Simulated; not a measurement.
Harmonic frequencies (cm⁻¹) at PBE0-D4/def2-TZVP from the program: 79, 100, 189, 222, 373, 650, 746, 779, 982, 1041, 1043, 1063, 1195, 1280, 1345, 1410, 1448, 1456, 1855, 2636, 3037, 3055, 3094, 3144.

Each molecule was computed in one conformer, which needn't be the lowest.

(1) Which molecule is it?
A. `CBOC=O`
B. `BC(=O)OC`
C. `BOC1CO1`
D. `BOC(C)=O`

Answers

(1) A.

Wall-clock times of runs on species here: PBE0-D4/def2-TZVP vibrational analysis (4 runs), 94 s to 2.9 min each. They ran on 2 to 4 threads of various Arm Neoverse and Intel Xeon processors. Shared hosts; development build.
